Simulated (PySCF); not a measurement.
Molecule: `FCC/C=N\[SiH3]`, C$_{3}$H$_{8}$FNSi.

Bonds (- single, = double, # triple, : aromatic): F1-C2 1.373 Å, C2-C3 1.516 Å, C3-C4 1.506 Å, C4=N5 1.263 Å, N5-Si6 1.744 Å. C2 carries H7, H8; C3 carries H9, H10; C4 carries H11; Si6 carries H12, H13, H14. Stereochemistry as in FCC/C=N\[SiH3].

Spin–spin couplings on one PBE0-D3(BJ)/def2-SVP geometry, PySCF 2.14, gas phase, non-relativistic, equivalent pairs averaged (spin–dipole term only in couplings to heteroatoms); isotopes 19F, 13C, 29Si, 1H; basis pcJ-1.

**Question.** How do the couplings (Hz) change with the functional? Times are CPU seconds on 1 thread of an Arm Neoverse N1, shared host.

**Answer.** 
```tsv
functional	functions	1J(F1,C2)	1J(Si6,H12)	1J(C4,H11)	1J(C2,H7)	1J(C3,H9)	1J(C3,C4)	1J(C2,C3)	core-s
LDA	246	-249.8	-181.2	142.9	118.9	100.5	24.1	21.9	38
PBE	246	-262.5	-200.6	167.6	142.3	120.7	32.9	31.4	62
KT2	246	-259.1	-228.9	180.5	150.9	126.7	23.4	22.7	64
PBE0	246	-232.9	-209.0	173.6	147.8	124.8	38.4	36.9	100
B97-2	246	-225.7	-220.1	166.8	141.4	118.6	37.7	35.9	97
BHandHLYP	246	-200.2	-237.6	196.2	168.0	142.4	49.5	47.7	100
CAM-B3LYP	246	-223.0	-220.9	180.5	153.4	129.8	40.4	38.5	130
``` Left out for a near triplet instability: HF/pcJ-1.
